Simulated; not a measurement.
One change: `[SiH3][SiH2]CCl` becomes `B[SiH2]CCl`.

PBE0-D4/def2-TZVP geometries, multiplicity 1. Each molecule was computed in one conformer, which needn't be the lowest.

```
                                        property  `[SiH3][SiH2]CCl`
size of the dipole moment (B3LYP/def2-TZVPP) / D               1.56
           HOMO energy (ωB97M-V/def2-TZVPP) / eV             -10.01
              HOMO energy (PBE0/def2-TZVPP) / eV              -7.90
           LUMO energy (ωB97M-V/def2-TZVPP) / eV               1.33
            HOMO–LUMO gap (PBE0/def2-TZVPP) / eV               7.43
              LUMO energy (PBE0/def2-TZVPP) / eV              -0.47
```

Problem. Give the same properties after the change, and the shifts. (Best estimate.)

Solution. Computed: 
```csv
property,`B[SiH2]CCl`,shift
size of the dipole moment (B3LYP/def2-TZVPP) / D,2.19,0.63
HOMO energy (ωB97M-V/def2-TZVPP) / eV,-9.92,0.09
HOMO energy (PBE0/def2-TZVPP) / eV,-7.75,0.15
LUMO energy (ωB97M-V/def2-TZVPP) / eV,0.90,-0.43
HOMO–LUMO gap (PBE0/def2-TZVPP) / eV,6.79,-0.64
LUMO energy (PBE0/def2-TZVPP) / eV,-0.97,-0.50
```

With PBE0 the HOMO rises by 0.15 eV and the LUMO falls by 0.50 eV, so the gap narrows by about 0.65 eV. PBE moves the HOMO by 0.10 eV and ωB97M-V by 0.09 eV. Dipoles are sizes alone; their direction can turn.

B3LYP here is the variant with VWN-RPA as its local correlation; programs differ in this.

Positive LUMOs are unbound, so they and the gaps depend on the basis.

Wall-clock times of runs on species here (10 to 11 atoms): PBE0-D4/def2-TZVPP single point (2 runs), 2.9 to 4.1 s each on 2 to 4 threads; wB97M-V/def2-TZVPP single point (2 runs), 11 to 17 s each on 2 to 4 threads; PBE0-D4/def2-TZVP relaxation (2 runs), 21 to 49 s each on 2 to 4 threads; PBE0-D4/def2-TZVP vibrational analysis, 2.9 min on 2 threads. The processor was Arm Neoverse V2. The hosts were shared with other jobs. The program was a development build.
